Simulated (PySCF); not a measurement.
PySCF input (M06-2X/def2-TZVPD):

```python
from pyscf import gto, scf, dft

mol = gto.M(
    atom='''
    C    -2.43277278    0.10579874   -0.05190472
    C    -0.99922782    0.58830399   -0.06370154
    C    -0.11162489   -0.35959088    0.02596769
    Cl    1.76201171   -0.03261829    0.03417021
    H    -2.95616935    0.42684390   -0.96185182
    H    -2.98740826    0.56219915    0.77821323
    H    -2.57697373   -0.99583124    0.03119948
    H    -0.17189485   -1.44577189    0.10937695
    ''',
    basis='def2-tzvpd',
    charge=-1,
    spin=0,
    verbose=4,
)

mf = dft.RKS(mol, xc='m062x').density_fit(auxbasis='def2-universal-jkfit')
mf.grids.level = 4
mf.conv_tol = 1e-9
mf.max_cycle = 100
mf.max_memory = 1500
mf.kernel()
if not mf.converged:
    mf = mf.newton()
    mf.kernel(mf.make_rdm1())
mf.analyze()
```

Output:

```
PySCF version 2.14.0

[INPUT] verbose = 4
[INPUT] num. atoms = 8
[INPUT] num. electrons = 40
[INPUT] charge = -1
[INPUT] spin (= nelec alpha-beta = 2S) = 0
[INPUT] symmetry False subgroup None
[INPUT] Mole.unit = angstrom
[INPUT] Symbol           X                Y                Z      unit          X                Y                Z       unit  Magmom
[INPUT]  1 C     -2.432772780000   0.105798740000  -0.051904720000 AA   -4.597274277497   0.199930642924  -0.098085705372 Bohr   0.0
[INPUT]  2 C     -0.999227820000   0.588303990000  -0.063701540000 AA   -1.888266915846   1.111733419089  -0.120378464313 Bohr   0.0
[INPUT]  3 C     -0.111624890000  -0.359590880000   0.025967690000 AA   -0.210940470785  -0.679528280091   0.049071822188 Bohr   0.0
[INPUT]  4 Cl     1.762011710000  -0.032618290000   0.034170210000 AA    3.329719560177  -0.061639634752   0.064572338519 Bohr   0.0
[INPUT]  5 H     -2.956169350000   0.426843900000  -0.961851820000 AA   -5.586350449334   0.806618068941  -1.817636512214 Bohr   0.0
[INPUT]  6 H     -2.987408260000   0.562199150000   0.778213230000 AA   -5.645383433663   1.062402420963   1.470609871213 Bohr   0.0
[INPUT]  7 H     -2.576973730000  -0.995831240000   0.031199480000 AA   -4.869774579899  -1.881848309886   0.058958472429 Bohr   0.0
[INPUT]  8 H     -0.171894850000  -1.445771890000   0.109376950000 AA   -0.324834188723  -2.732112910695   0.206692479840 Bohr   0.0

nuclear repulsion = 128.266409864984
number of shells = 75
number of NR pGTOs = 272
number of NR cGTOs = 193
basis = def2-tzvpd
ecp = {}

******** <class 'pyscf.df.df_jk.DFRKS'> ********
method = DFRKS
initial guess = minao
damping factor = 0
level_shift factor = 0
DIIS = <class 'pyscf.scf.diis.CDIIS'>
diis_start_cycle = 1
diis_space = 8
diis_damp = 0
SCF conv_tol = 1e-09
SCF conv_tol_grad = None
SCF max_cycles = 100
direct_scf = False
XC library pyscf.dft.libxc version 7.1.2
    S. Lehtola, C. Steigemann, M. J. T. Oliveira, and M. A. L. Marques,  SoftwareX 7, 1–5 (2018)
XC functionals = m062x
    Y. Zhao and D. G. Truhlar,  Theor. Chem. Acc. 120, 215 (2008)
    Y. Zhao and D. G. Truhlar,  Theor. Chem. Acc. 120, 215 (2008)
radial grids:
    Treutler-Ahlrichs [JCP 102, 346 (1995); DOI:10.1063/1.469408] (M4) radial grids

becke partition: Becke, JCP 88, 2547 (1988); DOI:10.1063/1.454033
pruning grids: <function nwchem_prune>
grids dens level: 4
symmetrized grids: False
atomic radii adjust function: <function treutler_atomic_radii_adjust>
small_rho_cutoff = 0
Set gradient conv threshold to 3.16228e-05
Initial guess from minao.
tot grids = 177352
******** <class 'pyscf.df.df.DF'> ********
auxbasis = def2-universal-jkfit
init E= -577.074553043571
  HOMO = -0.23151628872391  LUMO = -0.0339670652893863  gap/eV = 5.37559
[...]
cycle= 11 E= -576.855714969874  delta_E= -5.23e-10  |g|= 8.24e-06  |ddm|= 0.000333
  HOMO = -0.0459807303927136  LUMO = 0.139175433288989  gap/eV = 5.03836
Extra cycle  E= -576.855714969924  delta_E= -5.02e-11  |g|= 5.66e-06  |ddm|= 9.66e-05
converged SCF energy = -576.855714969924
**** SCF Summaries ****
Total Energy =                        -576.855714969923838
Nuclear Repulsion Energy =             128.266409864984468
One-electron Energy =                -1054.360061217011889
Two-electron Energy =                  349.237936382103612
Two-electron Coulomb Energy =          395.331276544266586
DFT Exchange-Correlation Energy =      -46.093340162162981
HOMO-LUMO gap [eV] =                     5.038355843925101
**** MO energy ****
MO #1   energy= -102.430816102497  occ= 2
MO #2   energy= -10.3724613617529  occ= 2
MO #3   energy= -10.3625648730396  occ= 2
MO #4   energy= -10.302120101459   occ= 2
MO #5   energy= -9.59302126774908  occ= 2
MO #6   energy= -7.31414103631507  occ= 2
MO #7   energy= -7.31042685522829  occ= 2
MO #8   energy= -7.3104069202588   occ= 2
MO #9   energy= -0.727659973091818 occ= 2
MO #10  energy= -0.665061529343681 occ= 2
MO #11  energy= -0.56064055590732  occ= 2
MO #12  energy= -0.402809696274769 occ= 2
MO #13  energy= -0.305719975947017 occ= 2
MO #14  energy= -0.300277195929502 occ= 2
MO #15  energy= -0.297687089099532 occ= 2
MO #16  energy= -0.217203679664838 occ= 2
MO #17  energy= -0.206578400417592 occ= 2
MO #18  energy= -0.173976097011014 occ= 2
MO #19  energy= -0.099787722061432 occ= 2
MO #20  energy= -0.0459807303927136 occ= 2
MO #21  energy= 0.139175433288989  occ= 0
MO #22  energy= 0.157702287610513  occ= 0
MO #23  energy= 0.171673068648066  occ= 0
MO #24  energy= 0.182163462500356  occ= 0
MO #25  energy= 0.199005400375394  occ= 0
MO #26  energy= 0.207278571927446  occ= 0
MO #27  energy= 0.231253267057433  occ= 0
MO #28  energy= 0.250919793047878  occ= 0
MO #29  energy= 0.253384183525189  occ= 0
MO #30  energy= 0.26602282314373   occ= 0
MO #31  energy= 0.278960967393326  occ= 0
MO #32  energy= 0.281823620106023  occ= 0
MO #33  energy= 0.299388065698163  occ= 0
MO #34  energy= 0.320558424622458  occ= 0
MO #35  energy= 0.334121734210715  occ= 0
MO #36  energy= 0.353263394744834  occ= 0
MO #37  energy= 0.37251396437363   occ= 0
MO #38  energy= 0.372898647831575  occ= 0
MO #39  energy= 0.376327387135118  occ= 0
MO #40  energy= 0.39734789542687   occ= 0
MO #41  energy= 0.400894892863688  occ= 0
MO #42  energy= 0.408071842925597  occ= 0
MO #43  energy= 0.416408476662525  occ= 0
MO #44  energy= 0.423899120843337  occ= 0
MO #45  energy= 0.425144131885996  occ= 0
MO #46  energy= 0.437791627378732  occ= 0
MO #47  energy= 0.443828039114976  occ= 0
MO #48  energy= 0.449713689806918  occ= 0
MO #49  energy= 0.460045884566919  occ= 0
MO #50  energy= 0.466930691261113  occ= 0
MO #51  energy= 0.480526757631631  occ= 0
MO #52  energy= 0.49093575567614   occ= 0
MO #53  energy= 0.494594144285978  occ= 0
MO #54  energy= 0.49843476735991   occ= 0
MO #55  energy= 0.516879925570844  occ= 0
MO #56  energy= 0.524688346778047  occ= 0
MO #57  energy= 0.525301572033137  occ= 0
MO #58  energy= 0.556919778460196  occ= 0
MO #59  energy= 0.566314919741192  occ= 0
MO #60  energy= 0.577975766084987  occ= 0
MO #61  energy= 0.583727962925485  occ= 0
MO #62  energy= 0.595099550381965  occ= 0
MO #63  energy= 0.604973025416084  occ= 0
MO #64  energy= 0.60999172948303   occ= 0
MO #65  energy= 0.63934011781698   occ= 0
MO #66  energy= 0.660938425243052  occ= 0
MO #67  energy= 0.681674864548095  occ= 0
MO #68  energy= 0.684793016082652  occ= 0
MO #69  energy= 0.713651019506461  occ= 0
MO #70  energy= 0.744730049398217  occ= 0
MO #71  energy= 0.761251424603464  occ= 0
MO #72  energy= 0.769240000310408  occ= 0
MO #73  energy= 0.772290626151793  occ= 0
MO #74  energy= 0.790521867121568  occ= 0
MO #75  energy= 0.809357339561849  occ= 0
MO #76  energy= 0.819180843200533  occ= 0
MO #77  energy= 0.832990826879495  occ= 0
MO #78  energy= 0.858608913790269  occ= 0
MO #79  energy= 0.866848538086106  occ= 0
MO #80  energy= 0.875003976656315  occ= 0
MO #81  energy= 0.88521848053926   occ= 0
MO #82  energy= 0.893157906727338  occ= 0
MO #83  energy= 0.895472509472352  occ= 0
MO #84  energy= 0.900883791058295  occ= 0
MO #85  energy= 0.945208103865893  occ= 0
MO #86  energy= 0.953173668228365  occ= 0
MO #87  energy= 0.955848073579674  occ= 0
MO #88  energy= 0.985848465472408  occ= 0
MO #89  energy= 1.0095288306831    occ= 0
MO #90  energy= 1.04610546578581   occ= 0
MO #91  energy= 1.05815513858274   occ= 0
MO #92  energy= 1.09046553305141   occ= 0
MO #93  energy= 1.10880978907863   occ= 0
MO #94  energy= 1.17164636353658   occ= 0
MO #95  energy= 1.17613804831923   occ= 0
MO #96  energy= 1.24859755148315   occ= 0
MO #97  energy= 1.33301976354203   occ= 0
MO #98  energy= 1.35070880036121   occ= 0
MO #99  energy= 1.38155915293657   occ= 0
MO #100 energy= 1.38329321417228   occ= 0
MO #101 energy= 1.44397927660086   occ= 0
MO #102 energy= 1.47497002237616   occ= 0
MO #103 energy= 1.48914013915825   occ= 0
MO #104 energy= 1.59594528320295   occ= 0
MO #105 energy= 1.64270956826387   occ= 0
MO #106 energy= 1.65312968706308   occ= 0
MO #107 energy= 1.74079870978219   occ= 0
```
